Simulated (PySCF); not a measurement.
# CH7GeNOSi

CH7GeNOSi is a carbene (divalent C1, bonded to 1 N + 1 O), neutral, triplet. The structure, one conformer, was relaxed in the gas phase by PBE0-D3(BJ)/def2-SVP. No frequency run checks that it is a minimum.

This triplet is an excited state: in a carbene with lone-pair donors on the centre (N, O) the singlet is known to lie well below it (the gap isn't computed here), so the molecule in its ground state shows no EPR spectrum.

SMILES: [SiH3]N[C][O][GeH3]

| atom | x (Å) | y (Å) | z (Å) |
| --- | --- | --- | --- |
| C1 | 0.016 | 1.123 | 0.872 |
| N2 | -0.749 | 0.012 | 1.127 |
| Si3 | -1.966 | -0.532 | -0.014 |
| O4 | 1.333 | 1.162 | 0.711 |
| Ge5 | 2.131 | 0.310 | -0.693 |
| H6 | -0.809 | -0.300 | 2.101 |
| H7 | -1.320 | -0.746 | -1.344 |
| H8 | -3.089 | 0.439 | -0.188 |
| H9 | -2.516 | -1.815 | 0.519 |
| H10 | 1.433 | 0.773 | -1.982 |
| H11 | 1.977 | -1.206 | -0.486 |
| H12 | 3.595 | 0.754 | -0.606 |

EPR values by unrestricted B3LYP, IGLO-III on C N O Si, def2-TZVP-core on Ge, pcH-1 on H (-core: s and p functions uncontracted, three tight s functions added).

Task: Predict g and the largest hyperfine couplings. Where does the spin sit?

Result: g = 2.0011, 2.0027, 2.0036. The zero-field splitting dominates the spectrum: D = 0.54 cm⁻¹, |E| = 0.095 cm⁻¹ (spin-spin and spin-orbit parts, DFT, rough). The spin sits on C1 (82 %, bonded to 1 N + 1 O) by Mulliken populations.
```csv
atom,isotope,isotropic (MHz),"dipolar, principal values (MHz)"
C1,13C,368.4,"-64.8, 5.8, 59.0"
O4,17O,-88.2,"-24.5, 6.8, 17.7"
H6,1H,72.0,"-7.4, -4.5, 11.9"
Si3,29Si,-33.3,"-3.5, 1.6, 1.9"
Ge5,73Ge,-27.4,"-4.3, 2.0, 2.3"
N2,14N,17.3,"-4.5, -4.3, 8.8"
```

Task: How do the isotropic couplings move with BHandHLYP?

Result: C1 368.4 to 403.6 MHz, O4 -88.2 to -84.0 MHz, H6 72.0 to 71.3 MHz, Si3 -33.3 to -28.9 MHz.

Hyperfine couplings lack scalar relativity, which matters from Cu on.

Run times: of two timed runs behind this (inputs of 12 atoms), the shorter needed 4 min of wall time and the longer 4.2 min, on one thread of Arm Neoverse V1. The hosts were shared, so the times are rough.
